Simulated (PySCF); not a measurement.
BBr2, charge +1, singlet, at a GFN2-xTB geometry (a state made from the parent by changing its charge); M062X/6-31G (PySCF).

Starting point, a job that works:

The PySCF input:
```python
from pyscf import gto, scf, dft

mol = gto.M(
    atom='''
Br   -0.000000   -0.000000   -1.740820
B     0.000000    0.000000    0.000000
Br    0.000000    0.000000    1.740820
''',
    basis='6-31g',
    charge=1,
    spin=0,
    verbose=4,
)

mf = dft.RKS(mol)
mf.xc = 'm062x'
mf.kernel()
```

It converges to -5172.15649 Eh.

Edit:
```diff
 mf.xc = 'm062x'
+mf.max_cycles = 200
+mf.conv_tol = 1e-2
 mf.kernel()
```

Problem. Predict the outcome of the edited job.

Solution. mf.max_cycles is no attribute (max_cycle is), and conv_tol is loose. The run ends without an error and gives nearly the same energy, 25.3 µEh from the correct input's -5172.15649 Eh.

Edit:
```diff
 mf.xc = 'm062x'
+mf.grids.level = 0
 mf.kernel()
```

Problem. Predict the outcome of the edited job.

Solution. grids.level = 0 is too coarse. The run ends without an error, but with the wrong result: -5171.90072 Eh against -5172.15649 Eh for the correct input (160.5 kcal/mol). Signs: electrons on the grid 74.005 in place of 74.000.

Edit:
```diff
 mf = dft.RKS(mol)
-mf.xc = 'm062x'
+mf0 = mf
+mf = mf0.density_fit(auxbasis='def2-universal-jkfit')
+mf0.xc = 'm062x'
 mf.kernel()
```

Problem. What does the program do after this edit?

Solution. xc was set on the first object after density_fit() had made a second one. The run ends without an error, but with the wrong result: -5164.73217 Eh against -5172.15649 Eh for the correct input (7.42 Eh). Signs: functional in use LDA,VWN in place of m062x.

Edit:
```diff
     atom='''
-Br   -0.000000   -0.000000   -1.740820
-B     0.000000    0.000000    0.000000
-Br    0.000000    0.000000    1.740820
+Br   -0.00000000   -0.00000000
+B     0.00000000    0.00000000    0.00000000
+Br    0.00000000    0.00000000    1.74081997
 ''',
```

Problem. What does the program do after this edit?

Solution. The z coordinate of atom 1 was lost. The program stops before any SCF cycle: `ValueError: Zmatrix format error at L1 B     0.00000000    0.00000000    0.00000000`.
